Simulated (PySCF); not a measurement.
Several molecules and their computed UV-vis stick spectra, shuffled. Computed with TDDFT wB97X-D/def2-SVPD, vertical, gas phase, core orbitals frozen in the response (PySCF 2.14.0, density-fitted response routines). Geometries: GFN2-xTB; one conformer of each isolated species. Triplets are in the Tamm–Dancoff approximation.

A. `C=C/C(=C/C(=O)Cl)OC`
B. `[C@H]1(F)[SiH2]C[Si@H](C1)C#C`
C. `[S@](C)(=O)/C(=C/F)F`

Lowest singlet levels (six at most, fewer where fewer were computed) with oscillator strengths:

1. 6.16 eV (f 0.000); 6.40 eV (f 0.009); 6.41 eV (f 0.002); 7.26 eV (f 0.011); 7.62 eV (f 0.007); 7.79 eV (f 0.118); T1 5.16 eV
2. 5.68 eV (f 0.031); 6.03 eV (f 0.075); 6.44 eV (f 0.006); 6.85 eV (f 0.003); 6.97 eV (f 0.012); 7.12 eV (f 0.064); T1 4.55 eV
3. 4.54 eV (f 0.143); 4.81 eV (f 0.440); 5.90 eV (f 0.136); 6.07 eV (f 0.023); 6.33 eV (f 0.014); 6.79 eV (f 0.002); T1 2.95 eV

Task: Match each spectrum to its molecule.

Result: 1 = B, 2 = C, 3 = A.
- A: S1 at 4.54 eV, HOMO-1→LUMO (50%), HOMO→LUMO (36%); Löwdin shares by element: HOMO carbon 65% or more (atoms not listed hold the other 35%); LUMO carbon 49% or more, oxygen 13% or more (atoms not listed hold the other 39%); HOMO -9.15 and LUMO -0.69 eV.
- B: S1 at 6.16 eV, HOMO-2→LUMO (42%), HOMO-1→LUMO+1 (18%); Löwdin shares by element: HOMO carbon 36% or more, fluorine 22%, silicon 18% or more (atoms not listed hold the other 24%); LUMO carbon 38% or more, silicon 26% (atoms not listed hold the other 36%); HOMO -9.97 and LUMO 1.37 eV.
- C: S1 at 5.68 eV, HOMO→LUMO (56%), HOMO→LUMO+1 (34%); Löwdin shares by element: HOMO oxygen 38%, sulfur 28%, carbon 18% or more (atoms not listed hold the other 16%); LUMO carbon 45%, sulfur 33% (atoms not listed hold the other 22%); HOMO -9.31 and LUMO 1.19 eV.

Run times: 3 timed runs behind this (TDDFT wB97X-D/def2-SVPD; inputs of 11 to 17 atoms) needed 52 s to 1.9 min of wall time each, on one thread of Arm Neoverse N1 or Arm Neoverse V2. The hosts were shared with other jobs, which can slow a run.
